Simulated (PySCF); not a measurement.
Molecule: SMILES C1=C(F)C=C(C)C=C1, C7H7F.

Molfile (atoms numbered from 1):
```
C7H7F
     RDKit          3D

 15 15  0  0  0  0  0  0  0  0999 V2000
    2.2717    0.0396   -0.2268 C   0  0  0  0  0  0  0  0  0  0  0  0
    0.7724    0.1089   -0.1943 C   0  0  0  0  0  0  0  0  0  0  0  0
   -0.0042   -1.0563   -0.2280 C   0  0  0  0  0  0  0  0  0  0  0  0
   -1.3945   -0.9894   -0.1655 C   0  0  0  0  0  0  0  0  0  0  0  0
   -2.0436    0.2397   -0.0703 C   0  0  0  0  0  0  0  0  0  0  0  0
   -1.2662    1.3905   -0.0402 C   0  0  0  0  0  0  0  0  0  0  0  0
   -1.8664    2.5785    0.0460 F   0  0  0  0  0  0  0  0  0  0  0  0
    0.1206    1.3433   -0.1011 C   0  0  0  0  0  0  0  0  0  0  0  0
    2.6209   -0.8377   -0.7900 H   0  0  0  0  0  0  0  0  0  0  0  0
    2.6817   -0.0417    0.7937 H   0  0  0  0  0  0  0  0  0  0  0  0
    2.7085    0.9388   -0.6842 H   0  0  0  0  0  0  0  0  0  0  0  0
    0.4892   -2.0282   -0.3063 H   0  0  0  0  0  0  0  0  0  0  0  0
   -1.9848   -1.9083   -0.1947 H   0  0  0  0  0  0  0  0  0  0  0  0
   -3.1307    0.3213   -0.0236 H   0  0  0  0  0  0  0  0  0  0  0  0
    0.6811    2.2804   -0.0775 H   0  0  0  0  0  0  0  0  0  0  0  0
  1  2  1  0
  2  3  2  0
  3  4  1  0
  4  5  2  0
  5  6  1  0
  6  7  1  0
  6  8  2  0
  8  2  1  0
  1  9  1  0
  1 10  1  0
  1 11  1  0
  3 12  1  0
  4 13  1  0
  5 14  1  0
  8 15  1  0
M  END
```

Geometry PBE0-D3(BJ)/def2-SVP throughout; GIAO in PySCF 2.14, gas phase, one conformer, non-relativistic; equivalent atoms averaged; basis pcSseg-1.

For orientation, mPW1PW91 gives these absolute shieldings σ: C6 12.9, C2 37.7, C4 48.3, C3 54.3, C8 62.4, C5 65.8, C1 160.2, H12 24.30, H9/H10/H11 28.93 ppm.

A run gave: C6 9.7, C2 36.3, C4 47.4, C3 53.1, C8 61.1, C5 64.6, C1 155.5, H12 24.39, H9/H10/H11 28.91 ppm (absolute shieldings σ).

**Question.** Which functional was used in that run?
A. OPBE
B. LDA
C. BP86
D. PBE0
E. BLYP

**Answer.** C. C6 tells them apart best: BP86 gives 9.7, LDA gives 4.8, BLYP gives 3.7, PBE0 gives 13.8, OPBE gives 23.7 ppm.

Wall time of the runs with 15 atoms in the input: PBE0/pcSseg-1 NMR shielding, 19 s; mPW1PW91/pcSseg-1 NMR shielding, 23 s; BP86/pcSseg-1 NMR shielding, 23 s; LDA/pcSseg-1 NMR shielding, 24 s; BLYP/pcSseg-1 NMR shielding, 31 s; OPBE/pcSseg-1 NMR shielding, 32 s. They ran on one thread (processor not recorded). The times give a sense of scale, and aren't a controlled comparison.
